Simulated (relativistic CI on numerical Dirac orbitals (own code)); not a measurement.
## Line list: Electric-dipole lines, Fr LXXXVII

Computed by Dirac equation for one electron, model QED (radiative potential, 1s self-energy scaled to tabulated hydrogen-like ionisation energies) (own radial code, finite nucleus).

CI space: 1s, 2s, 2p, 3s, 3p, 3d, 4s, 4p, 4d, 4f, 5s, 5p, 5d, 5f, 5g, 6s, 6p, 6d. Levels of other configurations are missing.

| λ vac (nm) | Lower | Upper | A (s⁻¹) | gf | Branching (%) |
| --- | --- | --- | --- | --- | --- |
| 0.01386 | 1s 2S_1/2 [1] | 2p 2P°_3/2 [4] | 3.20e+16 | 3.68e-01 | 99.3 |
| 0.06863 | 2p 2P°_1/2 [2] | 3d 2D_3/2 [7] | 3.64e+15 | 1.03e+00 | 80.9 |
| 0.08351 | 2p 2P°_3/2 [4] | 3d 2D_5/2 [9] | 3.64e+15 | 2.28e+00 | 94.4 |
| 0.16171 | 3d 2D_3/2 [7] | 5f 2F°_5/2 [21] | 2.64e+14 | 6.21e-01 | 58.7 |
| 0.16710 | 3d 2D_5/2 [9] | 5f 2F°_7/2 [24] | 2.61e+14 | 8.73e-01 | 61.2 |
| 0.19875 | 3p 2P°_1/2 [5] | 4d 2D_3/2 [12] | 3.07e+14 | 7.26e-01 | 15.4 |
| 0.23324 | 3d 2D_3/2 [7] | 4f 2F°_5/2 [14] | 7.74e+14 | 3.79e+00 | 90.5 |
| 0.23334 | 3p 2P°_3/2 [8] | 4d 2D_5/2 [15] | 3.98e+14 | 1.95e+00 | 23.5 |
| 0.24332 | 3d 2D_5/2 [9] | 4f 2F°_7/2 [16] | 7.86e+14 | 5.58e+00 | 96.6 |
| 0.50221 | 4d 2D_3/2 [12] | 5f 2F°_5/2 [21] | 1.40e+14 | 3.18e+00 | 31.2 |
| 0.50238 | 4p 2P°_3/2 [13] | 5d 2D_5/2 [22] | 8.19e+13 | 1.86e+00 | 9.2 |
| 0.52086 | 4f 2F°_5/2 [14] | 5g 2G_7/2 [23] | 2.40e+14 | 7.81e+00 | 94.5 |
| 0.52092 | 4d 2D_5/2 [15] | 5f 2F°_7/2 [24] | 1.48e+14 | 4.82e+00 | 34.8 |
| 0.52954 | 4f 2F°_7/2 [16] | 5g 2G_9/2 [25] | 2.43e+14 | 1.02e+01 | 97.9 |
| 0.92547 | 5p 2P°_3/2 [20] | 6d 2D_5/2 [30] | 2.42e+13 | 1.86e+00 | 4.6 |
| 1.2079 | 3s 2S_1/2 [6] | 3p 2P°_3/2 [8] | 7.08e+12 | 6.20e-01 | 0.1 |
| 2.8575 | 4p 2P°_1/2 [10] | 4d 2D_3/2 [12] | 1.53e+12 | 7.49e-01 | 0.1 |
| 2.8942 | 4s 2S_1/2 [11] | 4p 2P°_3/2 [13] | 1.75e+12 | 8.80e-01 | 0.0 |
| 5.6427 | 5p 2P°_1/2 [17] | 5d 2D_3/2 [19] | 5.46e+11 | 1.04e+00 | 0.1 |
| 5.7149 | 5s 2S_1/2 [18] | 5p 2P°_3/2 [20] | 5.77e+11 | 1.13e+00 | 0.0 |

Terms are leading LS components. Brackets give the number of a level in order of energy, since labels repeat. The list gives strong lines, with weight on those to low levels, without lines whose two gauges differ by over a factor of 2.5. Levels whose partners in the same complex of configurations lie outside the list can be far off, and so can their lines. Rates are taken at the computed energies, electric ones in the length gauge.

Timing: a run of the calculation behind this needed 1.3 s on one thread (processor not recorded).
